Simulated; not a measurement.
AsH2(OEt) (C₂H₇AsO). Charge 0, multiplicity 1. Geometry r2SCAN-D4/def2-SVP; atoms count from 1.

```xyz
11

As   -2.237    0.005    0.798
H    -2.471    1.216    1.695
H    -2.832    0.756   -0.409
O    -0.494    0.429    0.525
C     0.225   -0.464   -0.310
C     1.688   -0.081   -0.252
H     0.090   -1.517    0.017
H    -0.143   -0.404   -1.357
H     2.289   -0.737   -0.900
H     1.823    0.960   -0.584
H     2.063   -0.162    0.779
```

(1) Estimate the Mulliken populations from the PBE0/def2-TZVP orbitals of the program.

(2) And the Mayer bond orders between heavy atoms (over 0.3)?

## Answers

(1) 
```
atom  charge (e)
 As1        0.13
  H2        0.06
  H3        0.04
  O4       -0.38
  C5       -0.05
  C6       -0.34
  H7        0.10
  H8        0.09
  H9        0.11
 H10        0.12
 H11        0.12
```
Mulliken values depend strongly on the basis.

(2) As1–O4 0.96 (1.82 Å); O4–C5 1.00 (1.42 Å); C5–C6 1.02 (1.51 Å).
